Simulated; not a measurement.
Results of a calculation; reference values are marked as such.
Initial-state core-level shifts of neutral meitnerium when its valence configuration changes from [Rn] 5f14 6d7 7s2. Level of theory: scalar-relativistic Kohn-Sham, SCAN, spin-polarised, spherical densities, finite nucleus; open shells are filled with parallel spins first (spin-orbit coupling, left out, can overturn this in heavy ions); meta-GGA in the generalised Kohn-Sham scheme; Fermi nuclear charge, rms radius 6.02 fm (estimated from 0.836 A^(1/3) + 0.57 fm) (a radial shooting solver on a logarithmic mesh with Libxc functionals). Shifts are changes of the shell-averaged eigenvalues in eV (positive: less bound); the change of the density at the nucleus, which sets a Mossbauer isomer shift, is in e/bohr^3, on a base of 3.073e+07.

valence,2p,3p,4s,5s,density at nucleus
5f14 6d7.5 7s1.5,+0.765,+0.751,+0.745,+0.730,-632
5f14 6d8 7s1,+1.503,+1.476,+1.463,+1.434,-1253
5f14 6d6 7s2 7p1,-3.858,-3.840,-3.832,-3.814,+256
5f14 6d7 7s1 7p1,-2.059,-2.078,-2.087,-2.106,-1135
5f14 6d7.5 7s1 7p0.5,-0.288,-0.311,-0.323,-0.348,-1200
5f13 6d8 7s1 7p1,-10.342,-11.104,-10.857,-10.210,-513
5f14 6d6 7s1 7p2,-5.703,-5.703,-5.702,-5.701,-956
5f13 6d7 7s2 7p1,-12.231,-12.956,-12.690,-11.997,+924

Timing: 9 timed runs behind this needed 0.31 to 0.39 s of wall time each (median 0.33 s), on one thread (processor not recorded).
